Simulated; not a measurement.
Species: Am37+. Configuration: [Kr] 4d10 4f12 (the NIST ground configuration). Method: scalar-relativistic Kohn-Sham, PBE, spin-polarised, spherical densities, finite nucleus; open shells are filled with parallel spins first (spin-orbit coupling, left out, can overturn this in heavy ions); Fermi nuclear charge, rms radius 5.9048 fm; computed with a radial shooting solver on a logarithmic mesh with Libxc functionals.

Unscreened Slater integrals over Kohn-Sham orbitals (eV). They are taken over the spin-up orbitals.

F0(4f,4f): 78.911
F2(4f,4f): 41.596
F4(4f,4f): 27.089
F6(4f,4f): 19.801
F0(4f,4d): 76.006
F2(4f,4d): 37.958
F4(4f,4d): 24.661
G1(4f,4d): 40.188
G3(4f,4d): 27.291
G5(4f,4d): 19.919
F0(4f,4p): 76.814
F2(4f,4p): 38.923
G2(4f,4p): 31.840
G4(4f,4p): 23.079
F0(4d,4d): 74.545
F2(4d,4d): 38.063
F4(4d,4d): 25.810
F0(4d,4p): 75.212
F2(4d,4p): 38.633
G1(4d,4p): 48.479
G3(4d,4p): 30.846
F0(4p,4p): 76.068
F2(4p,4p): 39.679

Derived for the open shells (J is the average intra-shell exchange parameter used in DFT+U). 4f: F4/F2 = 0.651, F6/F2 = 0.476, J = (286 F2 + 195 F4 + 250 F6)/6435 = 3.439 eV.

The calculation behind this took 0.22 s of wall time on one thread (processor not recorded).
